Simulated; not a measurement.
Reactions of B2H6Si, SMILES `B[SiH2]B`.

Program: an electronic-structure code. Geometries: PBE0-D4/def2-TZVP. ΔE: electronic, gas phase. CBS: MP2 limit from def2 TZ/QZ plus the TZ coupled-cluster correction, frozen cores. This one scheme is used for every species. Functionals use def2-TZVPP. For Ge outer-core shells are correlated without core-valence functions, which leaves a few kJ/mol of doubt a bond. Scalar relativity is left out up to krypton. Each species was taken in one conformer, which may not be the lowest. Close contacts that the SMILES don't draw, and that count in the energies: Cl···B 2.22 Å in `B[SiH2]CCl`.

```
                                                             reaction  HF/CBS(def2) (kcal/mol)  CCSD/CBS(def2) (kcal/mol)  PBE-D4 (kcal/mol)  ωB97M-V (kcal/mol)
                `B[SiH2]B` + `COC[SiH2]F` → `B[SiH2]COC` + `B[SiH2]F`                     -0.3                        1.7                3.6                 2.1
`B[SiH2]B` + `N[CH2][GeH2][SiH3]` → `B[CH2][GeH2][SiH3]` + `B[SiH2]N`                    -39.8                      -40.7              -37.4               -41.7
                          `B[SiH2]B` + `CCBCN` → `BCBCC` + `B[SiH2]N`                    -40.7                      -39.1              -34.7               -39.5
          `B[SiH2]B` + `[SiH3]C1=CCO1` → `BC1=CCO1` + `B[SiH2][SiH3]`                    -12.8                      -13.5              -16.9               -14.2
                                  `B[SiH2]B` + H–F → `B[SiH2]F` + BH₃                    -41.5                      -32.9              -26.0               -33.4
                      `B[SiH2]B` + `BOC(C)C` → `BC(C)C` + `BO[SiH2]B`                    -39.6                      -36.2              -29.9               -35.8
                              `B[SiH2]B` + `OBF` → `B[SiH2]OBF` + BH₃                    -29.7                      -23.0              -15.2               -22.4
                  `B[SiH2]B` + `BB[SiH2]C` → `B[SiH2]B[SiH2]C` + `BB`                      1.0                        0.6                1.2                 0.8
                              `B[SiH2]B` + `CCl` → `B[SiH2]CCl` + BH₃                      7.2                        1.4                0.3                -1.8
             `B[SiH2]B` + `O[BH][AlH2]` → `B[SiH2][B](O)[AlH2]` + BH₃                     10.3                        4.2               -3.0                 2.0
```

Give the CCSD(T)/CBS values in the same order. (Best estimate.)

Computed: 2.2, -40.9, -38.8, -14.0, -31.7, -35.2, -22.0, 0.6, -0.1, 2.3 kcal/mol.

Largest T1 diagnostic: 0.020, for `B[SiH2][B](O)[AlH2]`.

Wall times of runs on species here (2 to 15 atoms): PBE-D4/def2-TZVPP single point (26 runs), 0.2 to 5.5 s each; PBE0-D4/def2-TZVPP single point (26 runs), 0.15 to 6 s each; B97M-V/def2-TZVPP single point (17 runs), 0.45 to 15 s each; PBE0-D4/def2-TZVP relaxation (26 runs), 0.76 s to 1.8 min each; PBE0-D4/def2-TZVP vibrational analysis (17 runs), 1.2 s to 5.3 min each; CCSD(T)/def2-TZVPP single point (26 runs), 0.25 s to 16 min each. They ran on 2 to 4 threads of various AMD EPYC, Arm Neoverse and Intel Xeon processors (where recorded). Some hosts were shared, and the program was a development build.
